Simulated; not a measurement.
All-electron atom: Cf74+ in [Ar] 3d6.

Calculated with a radial shooting solver on a logarithmic mesh with Libxc functionals: scalar-relativistic Kohn-Sham, r2SCAN, spin-polarised, spherical densities, finite nucleus; open shells are filled with parallel spins first (spin-orbit coupling, left out, can overturn this in heavy ions); meta-GGA in the generalised Kohn-Sham scheme; Fermi nuclear charge, rms radius 5.84 fm (estimated from 0.836 A^(1/3) + 0.57 fm).

Energy parts (hartree):
| part | energy |
|---|---|
| total | -26936.9842 |
| kinetic | 33630.6746 |
| electron-nucleus | -63406.1333 |
| Hartree | 3149.6520 |
| exchange-correlation | -311.1774 |

Orbitals (lengths in bohr, moments of r in powers of bohr; r(90%) holds 90 % of the orbital's charge):
orbital  occ.  eigenvalue (hartree)       <r^4>  r(90%)
1s up       1             -5196.560   1.389e-07  0.0231
1s down     1             -5196.559   1.388e-07  0.0231
2s up       1             -1164.386  0.00001804  0.0811
2s down     1             -1163.157  0.00001798  0.0810
2p up       3             -983.9173  0.00001743  0.0804
2p down     3             -982.8404  0.00001735  0.0803
3s up       1             -437.2141   0.0005539   0.190
3s down     1             -435.7164   0.0005574   0.190
3p up       3             -386.3506   0.0006575   0.199
3p down     3             -384.9049   0.0006624   0.199
3d up       5             -350.5059   0.0004741   0.185
3d down     1             -348.6245   0.0004796   0.185
4s up       0             -222.2511    0.006947   0.355
4s down     0             -221.4808    0.007010   0.355
4p up       0             -202.5483    0.008490   0.374
4p down     0             -201.8051    0.008581   0.375

The highest occupied level is 3d down at -9486.6 eV. For comparison, the ionisation energy in NIST's Atomic Spectra Database is 9480 eV (theoretical). In exact Kohn-Sham theory the highest level is minus the ionisation energy, but local and semilocal functionals leave it too shallow, through self-interaction and a potential that decays too fast; potentials with the right tail come closer. The density falls to 0.001 e/bohr^3 at r = 0.46 bohr.

Timing: the calculation behind this took 0.11 s of wall time on one thread (processor not recorded).
